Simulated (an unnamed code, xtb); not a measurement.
Relative energy of two isomers of C3H9BOSi

Structure I is `B[C@@H](C=O)[SiH2]C`, a singlet and structure II is `BC[SiH2]CC=O`, a singlet. Both are isolated molecules in the gas phase, relaxed with B3LYP-D3(BJ)/def2-SVP; each stands in its lowest conformer found.

I (Å):

```xyz
15

C     0.8692   -0.6700   -0.5922
C     0.9987   -0.6424   -2.0878
C    -1.2842    1.6632   -0.6252
B    -0.2486   -1.5590   -0.0153
O     2.0443   -0.6425   -2.6885
Si    0.3924    1.1108    0.0217
H    -1.2268   -1.8124   -0.6772
H    -0.1883   -1.9583    1.1203
H     1.8618   -0.7985   -0.1257
H     0.0183   -0.6259   -2.6360
H     1.4750    2.0074   -0.4705
H     0.4113    1.0894    1.5109
H    -1.4929    2.6966   -0.3053
H    -1.3137    1.6372   -1.7259
H    -2.0929    1.0184   -0.2471
```

II (Å):

```yaml
atoms:
  - { symbol: C, position_ang: [-0.8499, -2.0000, 2.0054] }
  - { symbol: C, position_ang: [0.2650, -0.1187, -0.1656] }
  - { symbol: C, position_ang: [1.6281, -0.0595, 0.4540] }
  - { symbol: B, position_ang: [-1.6657, -2.0237, 3.3136] }
  - { symbol: O, position_ang: [2.2579, -1.0270, 0.8121] }
  - { symbol: Si, position_ang: [-1.0717, -0.2978, 1.1927] }
  - { symbol: H, position_ang: [-2.8294, -2.3519, 3.3144] }
  - { symbol: H, position_ang: [-1.1759, -1.6426, 4.3503] }
  - { symbol: H, position_ang: [0.2417, -2.0881, 2.1388] }
  - { symbol: H, position_ang: [-1.1961, -2.7131, 1.2382] }
  - { symbol: H, position_ang: [-0.8993, 0.8115, 2.1748] }
  - { symbol: H, position_ang: [-2.4126, -0.1707, 0.5562] }
  - { symbol: H, position_ang: [0.1822, -1.0130, -0.8043] }
  - { symbol: H, position_ang: [0.0508, 0.7874, -0.7542] }
  - { symbol: H, position_ang: [2.0306, 0.9753, 0.6190] }
```

Quicker runs give these differences E(II) − E(I): GFN2-xTB +2.65 kcal/mol; HF/STO-3G +1.16 kcal/mol (at GFN2-xTB geometries); r2SCAN-D4/def2-SVP +1.85 kcal/mol (at GFN2-xTB geometries).

Question: Estimate E(II) − E(I) at the level CCSD(T)/def2-SVP + ΔMP2/def2-TZVPP.

Answer: Calculated at CCSD(T)/def2-SVP + ΔMP2/def2-TZVPP: E(II) − E(I) = +1.80 kcal/mol, so structure I lies lower.

The same difference at several levels:

```json
{"level": "GFN2-xTB", "geometry": "GFN2-xTB", "E(II) − E(I) (kcal/mol)": "+2.65", "departure from the last row (kcal/mol)": "+0.85", "job, with rough time for the two": "optimisation"}
{"level": "HF/STO-3G", "geometry": "GFN2-xTB", "E(II) − E(I) (kcal/mol)": "+1.16", "departure from the last row (kcal/mol)": "−0.64", "job, with rough time for the two": "single point, 1.6 s"}
{"level": "r2SCAN-D4/def2-SVP", "geometry": "GFN2-xTB", "E(II) − E(I) (kcal/mol)": "+1.85", "departure from the last row (kcal/mol)": "+0.05", "job, with rough time for the two": "single point, 11 s"}
{"level": "B3LYP-D3(BJ)/def2-SVP", "geometry": "B3LYP-D3(BJ)/def2-SVP", "E(II) − E(I) (kcal/mol)": "+1.21", "departure from the last row (kcal/mol)": "−0.58", "job, with rough time for the two": "optimisation, 4.7 min"}
{"level": "HF/def2-SVP", "geometry": "B3LYP-D3(BJ)/def2-SVP", "E(II) − E(I) (kcal/mol)": "+0.23", "departure from the last row (kcal/mol)": "−1.57", "job, with rough time for the two": "part of the CCSD(T) run"}
{"level": "MP2/def2-SVP", "geometry": "B3LYP-D3(BJ)/def2-SVP", "E(II) − E(I) (kcal/mol)": "+1.32", "departure from the last row (kcal/mol)": "−0.48", "job, with rough time for the two": "part of the CCSD(T) run"}
{"level": "CCSD(T)/def2-SVP", "geometry": "B3LYP-D3(BJ)/def2-SVP", "E(II) − E(I) (kcal/mol)": "+1.17", "departure from the last row (kcal/mol)": "−0.63", "job, with rough time for the two": "single point"}
{"level": "CCSD(T)/def2-SVP + ΔMP2/def2-TZVPP", "geometry": "B3LYP-D3(BJ)/def2-SVP", "E(II) − E(I) (kcal/mol)": "+1.80", "departure from the last row (kcal/mol)": "", "job, with rough time for the two": "single point, 3 min"}
```

As drawn, both hold the same kinds of bond in the same numbers. Structure I has 1 methyl group, II 0.

HF/def2-SVP finds them nearly level. The largest departure from CCSD(T)/def2-SVP + ΔMP2/def2-TZVPP is that of HF/def2-SVP, 1.57 kcal/mol. The last row adds to CCSD(T) the change of the MP2 difference between the two basis sets, here +0.63 kcal/mol.

With thermal terms from frequencies at re-optimised GFN2-xTB minima (ideal gas, soft modes damped towards free rotors, one conformer each, 298.15 K, 1 atm): the zero-point term adds −0.04 kcal/mol; ΔH is +1.71 and ΔG +1.51 kcal/mol.

The correlated steps freeze 10 core orbitals. Mirror images aren't counted in ΔG. Codes used: unnamed code, xtb 6.7.1; the last row on 2 threads of AMD EPYC (Zen 3) on a shared host.
